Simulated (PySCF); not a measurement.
A series of related molecules.

All values: wB97X-D/def2-SVPD (PySCF) at GFN2-xTB geometries, gas phase, one conformer each. Core orbitals are frozen in the response; Δα² is half the sum of the squared differences of the principal polarisabilities.

(1) Rank by dipole moment, highest first.
A. `FC(F)(F)c1cnncn1`
B. `Cc1ncnnc1C`
C. `[CH3:1][O:2][c:3]1[cH:4][n:5][n:6][cH:7][n:8]1` with C1–O2–C3–C4 180°
D. `CC1=NC=NN=C1`
E. `Cc1ncnnc1F`

(2) Rank by HOMO–LUMO gap, highest first.
A. `FC(F)(F)c1cnncn1`
B. `c1nncc(n1)OC`
C. `Cc1c(nncn1)C=C`
D. `C=CC1=NC=NN=C1`
E. `n1cnnc(F)c1C`
F. `c1nncc(C2CC2)n1`

(3) Rank by polarisability anisotropy Δα, highest first.
A. `[CH2:1]=[CH:2][c:3]1[cH:4][n:5][n:6][cH:7][n:8]1` with C1–C2–C3–C4 180°
B. `C#CC1=NN=CN=C1C`
C. `[cH:1]1[n:2][n:3][cH:4][c:5]([CH:6]2[CH2:7][CH2:8]2)[n:9]1` with C4–C5–C6–C7 -145°
D. `Cc1ncnnc1C`
E. `[CH2:1]=[CH:2][c:3]1[n:4][n:5][cH:6][n:7][c:8]1[CH3:9]` with C1–C2–C3–N4 0°
F. `Cc1ncnnc1F`

Answers

(1) C (4.02 D), B (3.65 D), D (3.46 D), E (3.25 D), A (0.22 D).

(2) B (8.91 eV), E (8.75 eV), F (8.52 eV), A (8.38 eV), C (8.25 eV), D (8.01 eV).

(3) B (9.73 Å³), E (8.88 Å³), A (8.59 Å³), C (6.69 Å³), D (5.98 Å³), F (5.45 Å³).

All values together:

```csv
SMILES,change,formula,μ (D),HOMO (eV),LUMO (eV),α (Å³),Δα (Å³),electrons,α per electron (Å³)
Cc1cnncn1,parent,C4H5N3,3.46,-8.77,-0.14,9.49,5.22,50,0.190
Cc1ncnnc1F,H replaced by F,C4H4FN3,3.25,-9.23,-0.48,9.66,5.45,58,0.167
FC(F)(F)c1cnncn1,CH3 replaced by CF3,C4H2F3N3,0.22,-9.47,-1.09,9.70,4.83,74,0.131
C=Cc1cnncn1,CH3 replaced by vinyl,C5H5N3,3.61,-8.82,-0.81,11.78,8.59,56,0.210
CSc1cnncn1,CH3 replaced by SCH3,C4H5N3S,3.77,-8.86,-0.24,12.96,8.43,66,0.196
c1nncc(C2CC2)n1,CH3 replaced by cPr,C6H7N3,3.98,-8.71,-0.18,12.75,6.69,64,0.199
C=Cc1nncnc1C,H replaced by vinyl,C6H7N3,3.28,-8.64,-0.39,13.64,8.88,64,0.213
C#Cc1nncnc1C,H replaced by ethynyl,C6H5N3,3.50,-8.85,-0.49,13.18,9.73,62,0.213
COc1cnncn1,CH3 replaced by OCH3,C4H5N3O,4.02,-8.88,0.03,10.30,6.03,58,0.178
Cc1ncnnc1C,H replaced by CH3,C5H7N3,3.65,-8.62,0.01,11.37,5.98,58,0.196
```

Conformers: `[CH2:1]=[CH:2][c:3]1[cH:4][n:5][n:6][cH:7][n:8]1` with C1–C2–C3–C4 180°; `[CH3:1][S:2][c:3]1[cH:4][n:5][n:6][cH:7][n:8]1` with C1–S2–C3–C4 180°; `[cH:1]1[n:2][n:3][cH:4][c:5]([CH:6]2[CH2:7][CH2:8]2)[n:9]1` with C4–C5–C6–C7 -145°; `[CH2:1]=[CH:2][c:3]1[n:4][n:5][cH:6][n:7][c:8]1[CH3:9]` with C1–C2–C3–N4 0°; `[CH3:1][O:2][c:3]1[cH:4][n:5][n:6][cH:7][n:8]1` with C1–O2–C3–C4 180°.

Give the shifts from the parent, `Cc1cnncn1`.

```csv
SMILES,change in μ (D),change in HOMO (eV),change in LUMO (eV),change in mean α (Å³)
Cc1ncnnc1F,-0.21,-0.46,-0.34,+0.17
FC(F)(F)c1cnncn1,-3.24,-0.70,-0.95,+0.21
C=Cc1cnncn1,+0.15,-0.05,-0.67,+2.29
CSc1cnncn1,+0.31,-0.09,-0.10,+3.47
c1nncc(C2CC2)n1,+0.52,+0.06,-0.04,+3.26
C=Cc1nncnc1C,-0.18,+0.13,-0.25,+4.15
C#Cc1nncnc1C,+0.04,-0.08,-0.35,+3.69
COc1cnncn1,+0.56,-0.11,+0.17,+0.81
Cc1ncnnc1C,+0.19,+0.15,+0.15,+1.88
```

How closely does the mean polarisability follow the number of electrons in this set?

The correlation coefficient is 0.27; α per electron runs from 0.131 to 0.213 Å³.

Cost: 10 timed runs behind this (TDDFT wB97X-D/def2-SVPD; inputs of 12 to 16 atoms) took 30 s to 2.3 min of wall time each (median 76 s), on one thread of various Arm Neoverse and Intel Xeon processors (where recorded). Some hosts were shared with other jobs, which can slow a run.
